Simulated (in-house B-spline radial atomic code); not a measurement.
Whole-atom quantities along the 11-electron series, configuration [Ne] 3s1. Computed with a radial B-spline atomic code at the basis-set limit: non-relativistic Hartree-Fock, average of the configuration, point nuclei.

For ions that NIST doesn't list, the configuration is carried over from the isoelectronic series.

This level leaves out relativity, spin-orbit splitting included, which matters for heavy ions.

```
   ion    Z  E/Z² (Eh)  Σ<r²> (bohr²)  n(0)/Z³ (bohr⁻³)  Lamb diamagnetic shielding (ppm)  repulsion over attraction
 No91+  102    -1.9628       0.050567           0.71403                            7272.3                   0.022645
 Lr92+  103    -1.9637       0.049541           0.71416                           7345.28                   0.022428
 Rf93+  104    -1.9646       0.048546           0.71429                           7418.25                   0.022216
 Db94+  105          ?              ?                 ?                                 ?                          ?
 Sg95+  106          ?              ?                 ?                                 ?                          ?
 Bh96+  107    -1.9671       0.045734           0.71467                           7637.17                   0.021602
 Hs97+  108    -1.9679       0.044851           0.71479                           7710.15                   0.021405
 Mt98+  109    -1.9687       0.043993           0.71491                           7783.12                   0.021211
 Ds99+  110    -1.9695        0.04316           0.71502                            7856.1                   0.021021
Rg100+  111    -1.9702        0.04235           0.71514                           7929.07                   0.020835
Cn101+  112     -1.971       0.041563           0.71525                           8002.04                   0.020651
Fl103+  114          ?              ?                 ?                                 ?                          ?
Mc104+  115    -1.9731       0.039328           0.71557                           8220.97                    0.02012
Lv105+  116    -1.9738       0.038623           0.71568                           8293.94                   0.019949
Ts106+  117    -1.9745       0.037937           0.71578                           8366.92                    0.01978
Og107+  118    -1.9752       0.037269           0.71588                           8439.89                   0.019615
```

Question: Fill in the row of Db94+.

Answer: E/Z² (Eh): -1.9654; Σ<r²> (bohr²): 0.047581; n(0)/Z³ (bohr⁻³): 0.71442; Lamb diamagnetic shielding (ppm): 7491.22; repulsion over attraction: 0.022007.

Question: Fill in the row of Sg95+.

Answer: E/Z² (Eh): -1.9663; Σ<r²> (bohr²): 0.046644; n(0)/Z³ (bohr⁻³): 0.71454; Lamb diamagnetic shielding (ppm): 7564.2; repulsion over attraction: 0.021803.

Question: Fill in the row of Fl103+.

Answer: E/Z² (Eh): -1.9724; Σ<r²> (bohr²): 0.040052; n(0)/Z³ (bohr⁻³): 0.71547; Lamb diamagnetic shielding (ppm): 8147.99; repulsion over attraction: 0.020294.

Question: With what power of Z does the column «Σ<r²> (bohr²)» change over this range?

Answer: A fit of the logarithm of its size against log Z from Z = 102 to 118 has slope -2.09. Unscreened non-relativistic hydrogenic orbitals would give -2.

Cost: 16 timed runs behind this took 0.02 to 0.04 s of wall time each (median 0.04 s), on one thread (processor not recorded).
